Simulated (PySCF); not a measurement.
Species: `B(O[C@@H](C)F)(O)O`. The columns A, B, C and D hold Mulliken, IAO, Hirshfeld and ESP-fitted charges (e) of one PBE0/pcSseg-1 density (PySCF), in a shuffled order. Coordinates in Å (PBE0-D3(BJ)/def2-SVP); the density's dipole moment is (0.61, 0.50, 1.38) D.

| atom | x | y | z | A | B | C | D |
| --- | --- | --- | --- | --- | --- | --- | --- |
| C1 | -1.909 | 0.029 | 0.808 | -0.433 | -0.131 | -0.274 | -0.616 |
| C2 | -0.778 | -0.410 | -0.081 | +0.372 | +0.132 | +0.387 | +0.697 |
| F3 | -1.243 | -0.541 | -1.366 | -0.329 | -0.124 | -0.327 | -0.300 |
| O4 | 0.221 | 0.547 | -0.077 | -0.439 | -0.193 | -0.516 | -0.603 |
| B5 | 1.523 | 0.227 | -0.375 | +0.625 | +0.292 | +0.592 | +0.884 |
| O6 | 2.420 | 1.232 | -0.563 | -0.574 | -0.272 | -0.421 | -0.750 |
| O7 | 1.909 | -1.072 | -0.454 | -0.568 | -0.257 | -0.426 | -0.743 |
| H8 | -2.274 | 1.010 | 0.470 | +0.154 | +0.045 | +0.125 | +0.186 |
| H9 | -1.564 | 0.117 | 1.847 | +0.152 | +0.049 | +0.122 | +0.163 |
| H10 | -2.731 | -0.698 | 0.764 | +0.153 | +0.049 | +0.128 | +0.152 |
| H11 | -0.369 | -1.394 | 0.208 | +0.134 | +0.037 | +0.103 | +0.009 |
| H12 | 1.997 | 2.095 | -0.507 | +0.375 | +0.183 | +0.253 | +0.453 |
| H13 | 2.842 | -1.153 | -0.675 | +0.377 | +0.187 | +0.253 | +0.467 |

**Question.** Which column most likely holds the ESP-fitted charges?

**Answer.** D. Σ q r misses the density's dipole by 0.04 D (D), 0.65 D (B), 1.07 D (A), 1.70 D (C). Charges fitted to the outside potential are the only set here that is tied to the molecule's multipoles.

**Question.** And the Hirshfeld charges?

**Answer.** B. The mean sizes are 0.150 e (B), 0.302 e (C), 0.360 e (A), 0.463 e (D), and Hirshfeld charges are commonly the smallest of these schemes.

As computed, A = IAO, B = Hirshfeld, C = Mulliken, D = ESP-fitted. Hydrogens on carbon: IAO +0.13 to +0.15, Hirshfeld +0.04 to +0.05, Mulliken +0.10 to +0.13, ESP-fitted +0.01 to +0.19 e.

The IAO scheme counts the electrons in orthogonalised intrinsic atomic orbitals, a minimal basis polarised so that it spans the occupied orbitals exactly. The Mulliken scheme counts on each atom the diagonal of the density matrix times the overlap matrix over that atom's basis functions.

The structure is a single PBE0-D3(BJ)/def2-SVP conformer in the gas phase; no vibrational or solvent corrections.

Conformer computed: `[CH3:1][C@@H:2]([F:3])[O:4][B:5]([OH:6])[OH:7]`: C1–C2–O4–B5 156°, C2–O4–B5–O6 170°, H–O6–B5–O4 -3°, H–O7–B5–O4 180°.

The PBE0/pcSseg-1 NMR shielding run behind this (13 atoms in its input) needed 26 s of wall time on one thread (processor not recorded).
